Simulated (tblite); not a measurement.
C3H13B3P2.
Atom-mapped SMILES: `[BH2:1][PH:2][BH:3][PH:4][B:5]([CH3:6])[CH2:7][CH3:8]` (hydrogens: H9, H10 on B1; H11 on P2; H12 on B3; H13 on P4; H14, H15, H16 on C6; H17, H18 on C7; H19, H20, H21 on C8)

Computed with GFN2-xTB (tblite), gas phase: L-BFGS steps from a force-field or distance-geometry start until the largest atomic force falls under 0.01 eV/Å.

At the end of the run (lengths in Å): B1–P2 1.802, P2–B3 1.830, P2–H11 1.379, P4–B5 1.852, B3–P4 1.838, P4–H13 1.383, C8–H21 1.089, B1–P2–B3 119.2°, B3–P4–B5 111.5°, P2–B3–P4 122.5°, P4–B5–C6 120.1°, B1–P2–B3–P4 -142°, P2–B3–P4–B5 -131°, B3–P4–B5–C6 134°, H12–B3–P2–B1 36°, H12–B3–P4–B5 50°.

Task: These geometries were met on the way; a selection of coordinates is given. Order them by energy above the end point, lowest first.
A. B1–P2 1.839, P2–B3 1.859, P2–H11 1.383, P4–B5 1.914, B3–P4 1.818, P4–H13 1.389, C8–H21 1.085, B1–P2–B3 92.4°, B3–P4–B5 121.0°, P2–B3–P4 123.6°, P4–B5–C6 119.6°, B1–P2–B3–P4 -91°, P2–B3–P4–B5 -155°, B3–P4–B5–C6 99°, H12–B3–P2–B1 73°, H12–B3–P4–B5 42°
B. B1–P2 1.833, P2–B3 1.926, P2–H11 1.362, P4–B5 1.884, B3–P4 1.821, P4–H13 1.366, C8–H21 1.092, B1–P2–B3 115.1°, B3–P4–B5 118.8°, P2–B3–P4 119.1°, P4–B5–C6 119.3°, B1–P2–B3–P4 -61°, P2–B3–P4–B5 178°, B3–P4–B5–C6 92°, H12–B3–P2–B1 118°, H12–B3–P4–B5 -1°
C. B1–P2 1.842, P2–B3 1.860, P2–H11 1.389, P4–B5 1.875, B3–P4 1.831, P4–H13 1.382, C8–H21 1.086, B1–P2–B3 90.4°, B3–P4–B5 114.5°, P2–B3–P4 119.2°, P4–B5–C6 118.8°, B1–P2–B3–P4 -107°, P2–B3–P4–B5 -143°, B3–P4–B5–C6 110°, H12–B3–P2–B1 67°, H12–B3–P4–B5 43°
D. B1–P2 1.939, P2–B3 1.925, P2–H11 1.474, P4–B5 1.941, B3–P4 1.924, P4–H13 1.461, C8–H21 1.125, B1–P2–B3 111.7°, B3–P4–B5 112.6°, P2–B3–P4 115.6°, P4–B5–C6 114.6°, B1–P2–B3–P4 -68°, P2–B3–P4–B5 -178°, B3–P4–B5–C6 104°, H12–B3–P2–B1 136°, H12–B3–P4–B5 -21°
E. B1–P2 1.824, P2–B3 1.872, P2–H11 1.395, P4–B5 1.907, B3–P4 1.832, P4–H13 1.381, C8–H21 1.088, B1–P2–B3 101.8°, B3–P4–B5 122.0°, P2–B3–P4 124.5°, P4–B5–C6 121.9°, B1–P2–B3–P4 -71°, P2–B3–P4–B5 -165°, B3–P4–B5–C6 87°, H12–B3–P2–B1 97°, H12–B3–P4–B5 27°

Result: C (0.268 eV), A (0.448 eV), E (0.754 eV), B (1.237 eV), D (2.056 eV).

```json
{"step": "35", "E above end (eV)": "0.268", "rms distance from the end, all atoms (Å)": "0.711", "largest force (eV/Å)": "0.258", "rms shift of all bonds from the end (Å)": "0.013"}
{"step": "26", "E above end (eV)": "0.448", "rms distance from the end, all atoms (Å)": "0.804", "largest force (eV/Å)": "0.449", "rms shift of all bonds from the end (Å)": "0.018"}
{"step": "16", "E above end (eV)": "0.754", "rms distance from the end, all atoms (Å)": "0.925", "largest force (eV/Å)": "0.529", "rms shift of all bonds from the end (Å)": "0.017"}
{"step": "4", "E above end (eV)": "1.237", "rms distance from the end, all atoms (Å)": "1.014", "largest force (eV/Å)": "0.556", "rms shift of all bonds from the end (Å)": "0.025"}
{"step": "0", "E above end (eV)": "2.056", "rms distance from the end, all atoms (Å)": "1.043", "largest force (eV/Å)": "2.444", "rms shift of all bonds from the end (Å)": "0.057"}
```

Rows stand in the order of the answer.

The GFN2-xTB geometry optimisation behind this (21 atoms in its input) took 5.5 s of wall time on one thread of Intel Xeon at 2.5 GHz, with a peak memory of 0.18 GiB. The host was shared with other jobs.
